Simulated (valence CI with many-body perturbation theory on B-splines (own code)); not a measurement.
From CI to CI+MBPT in No LXI

Computed by relativistic CI+MBPT: six valence electrons over a frozen Dirac-Fock core [Kr], a basis of 7 s, 7 p, 8 d, 6 f, 4 g, 1 h functions for each j, with the one-electron correlation potential Σ1, the two-electron term Σ2, the three-electron term Σ3, Breit, model QED; selected CI, second order for the rest, scaled by the run's own slope (own B-spline code, finite nucleus).

No measured spectrum was set against this ion. As an estimate, large intervals hold to a few tenths of a per cent, small ones and those within an open d or f shell to about a per cent. Among the levels kept, up to 680 cm⁻¹ of a level comes from second order outside the variational space, and about a tenth of that is noise between levels of different J, which matters for small intervals. The list stops below the first excitations out of the core. Only levels of the ground parity were solved; by the run's estimate the other parity begins above the list, which can be wrong where configurations are misplaced.

Each rung adds one term. CI alone is the Dirac-Coulomb CI over the frozen core; QED comes last and gives the full result, which names the levels. Energies are above (4d3/2^4 4d5/2^2) J=4 on the same rung, in eV.

Levels are named by their leading jj configuration (3d3/2^4 stands for four electrons in 3d with j = 3/2), which in mixed levels can hold well under half, so a name can repeat and another be missing. Letters in brackets count levels of one name in rising energy.

| Level | CI alone | Σ1 | Σ2 | Σ3 | Breit | QED | Full |
| --- | --- | --- | --- | --- | --- | --- | --- |
| (4d3/2^4 4d5/2^2) J=2 | 4.66 | 0.000 | +0.034 | -0.159 | +0.221 | 0.000 | 4.76 |
| (4d3/2^4 4d5/2^2) J=0 | 16.49 | +0.002 | +0.376 | -0.326 | +0.454 | +0.001 | 17.00 |
| (4d3/2^3 4d5/2^3) J=3 [a] | 92.27 | +0.238 | +0.551 | +0.011 | -1.309 | +0.216 | 91.97 |
| (4d3/2^3 4d5/2^3) J=4 [a] | 92.88 | +0.237 | +0.425 | 0.000 | -1.455 | +0.215 | 92.30 |
| (4d3/2^3 4d5/2^3) J=1 [a] | 95.07 | +0.237 | +0.724 | -0.088 | -1.165 | +0.215 | 95.00 |
| (4d3/2^3 4d5/2^3) J=5 | 98.73 | +0.239 | +0.163 | -0.114 | -1.790 | +0.214 | 97.44 |
| (4d3/2^3 4d5/2^3) J=6 | 99.49 | +0.240 | +0.038 | -0.121 | -2.047 | +0.214 | 97.82 |
| (4d3/2^3 4d5/2^3) J=2 [a] | 102.39 | +0.238 | +0.404 | -0.329 | -1.344 | +0.215 | 101.57 |
| (4d3/2^3 4d5/2^3) J=3 [b] | 103.63 | +0.239 | +0.297 | -0.231 | -1.478 | +0.215 | 102.68 |
| (4d3/2^3 4d5/2^3) J=0 | 108.19 | +0.239 | +0.194 | -0.311 | -1.349 | +0.213 | 107.17 |
| (4d3/2^3 4d5/2^3) J=1 [b] | 111.75 | +0.240 | +0.306 | -0.377 | -1.102 | +0.215 | 111.03 |
| (4d3/2^3 4d5/2^3) J=4 [b] | 112.71 | +0.241 | +0.229 | -0.412 | -1.526 | +0.216 | 111.46 |
| (4d3/2^3 4d5/2^3) J=3 [c] | 113.10 | +0.240 | +0.178 | -0.413 | -1.329 | +0.215 | 111.99 |
| (4d3/2^3 4d5/2^3) J=2 [b] | 113.04 | +0.242 | +0.315 | -0.395 | -1.287 | +0.217 | 112.13 |
| (4d3/2^2 4d5/2^4) J=2 [a] | 187.90 | +0.474 | +1.237 | -0.149 | -2.649 | +0.431 | 187.25 |
| (4d3/2^2 4d5/2^4) J=0 | 189.10 | +0.473 | +1.367 | -0.106 | -2.528 | +0.428 | 188.74 |
| (4d3/2^2 4d5/2^4) J=4 [a] | 192.28 | +0.475 | +0.971 | -0.216 | -2.986 | +0.430 | 190.95 |
| (4d3/2^2 4d5/2^4) J=3 [a] | 193.41 | +0.474 | +0.950 | -0.202 | -2.805 | +0.430 | 192.25 |
| (4d3/2^2 4d5/2^4) J=5 | 195.70 | +0.477 | +0.738 | -0.219 | -3.252 | +0.430 | 193.88 |

The middle columns are the shifts that each term adds.

(1) How does the ionisation energy move along the ladder, and which term matters most?

Answers

(1) CI alone 3959.3, + Σ1 3962.1, + Σ2 3966.9, + Σ3 3966.8, + Breit 3964.4, + QED 3964.4 eV. The largest step is Σ2, 4.8 eV. NIST lists 3962 ± 10 eV (theoretical).

Cost: the calculation behind this took 21 min of wall time on one thread of Intel Xeon at 2.3 GHz. The host was shared with other jobs.
